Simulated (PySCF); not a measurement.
Screening by computed properties: pick the candidate that meets the target.

Species are written as SMILES; each is one conformer at its optimised geometry, gas phase, non-relativistic unless stated; the electronic structure was computed with PySCF and density fitting.

The conformers computed, where there is a choice (atom-mapped SMILES and torsion angles):
- `[SH:1][CH2:2][CH2:3][c:4]1[cH:5][cH:6][n:7][cH:8][cH:9]1`: S1–C2–C3–C4 68°, C2–C3–C4–C5 72°, H–S1–C2–C3 -63°
- `[NH2:1][SiH2:2][SiH2:3][NH:4][c:5]1[cH:6][cH:7][cH:8][cH:9][cH:10]1`: N1–Si2–Si3–N4 -9°, Si2–Si3–N4–C5 -51°, Si3–N4–C5–C6 169°, H–N1–Si2–Si3 46°, H–N1–Si2–Si3 -175°
- `[CH3:1][S@@:2](=[O:3])[C@H:4]1[CH2:5][CH:6]=[CH:7][C:8]1=[O:9]`: C1–S2–C4–C5 -174°
- `[CH3:1][Si:2]([CH3:3])([CH2:4][C:5]#[N:6])[SiH2:7][NH2:8]`: C1–Si2–C4–C5 69°, C1–Si2–Si7–N8 -117°, H–N8–Si7–Si2 -175°, H–N8–Si7–Si2 47°
- `[CH3:1][CH2:2][CH2:3][OH:4]`: C1–C2–C3–O4 179°, H–O4–C3–C2 57°
- `[CH:1]#[C:2][CH2:3]/[CH:4]=[CH:5]\[S:6]([CH3:7])(=[O:8])=[O:9]`: C2–C3–C4–C5 -99°, C4–C5–S6–C7 76°

(1) Wanted: smallest rotational constant above 0.6 GHz (GFN2-xTB) and HOMO energy below -7.1 eV (PBE0/pcSseg-1), at GFN2-xTB geometries. Which candidate meets both?
A. `C[Si](C)(CC#N)[SiH2]N`
B. `N[SiH2][SiH2]Nc1ccccc1`
C. `SCCC1=CC=NC=C1`
D. `C[S@@](=O)[C@H]1CC=CC1=O`

(2) Wanted: HOMO–LUMO gap below 5.7 eV (PBE0/pcSseg-1) and dipole moment above 2 D (PBE0/pcSseg-1), at GFN2-xTB geometries. Which candidate meets both?
A. `SCCC1=CC=NC=C1` (C7H9NS)
B. `C#CC/C=C\S(C)(=O)=O` (C6H8O2S)
C. `CCCO` (C3H8O)
D. `c1ccccc1N[SiH2][SiH2]N` (C6H12N2Si2)
E. `C1(C=CC[C@@H]1[S@](=O)C)=O` (C6H8O2S)

Answers

(1) A. Computed values:
```csv
species,smallest rotational constant,HOMO energy
N[SiH2][SiH2]Nc1ccccc1,0.523 GHz,-6.01 eV
SCCC1=CC=NC=C1,0.773 GHz,-6.95 eV
C[Si](C)(CC#N)[SiH2]N,0.846 GHz,-7.28 eV
C[S@@](=O)[C@H]1CC=CC1=O,1.059 GHz,-6.68 eV
```

(2) E. Computed values:
| species | HOMO–LUMO gap | dipole moment |
| --- | --- | --- |
| C1(C=CC[C@@H]1[S@](=O)C)=O (C6H8O2S) | 4.93 eV | 3.41 D |
| c1ccccc1N[SiH2][SiH2]N (C6H12N2Si2) | 5.43 eV | 0.78 D |
| SCCC1=CC=NC=C1 (C7H9NS) | 6.06 eV | 2.36 D |
| C#CC/C=C\S(C)(=O)=O (C6H8O2S) | 6.72 eV | 4.64 D |
| CCCO (C3H8O) | 9.07 eV | 1.74 D |

Run times: 6 timed runs behind this (PBE0/pcSseg-1 NMR shielding; inputs of 12 to 22 atoms) took 5.3 s to 2.3 min of wall time each (median 48 s), on one thread of various Arm Neoverse and Intel Xeon processors (where recorded). Some hosts were shared with other jobs, which can slow a run.
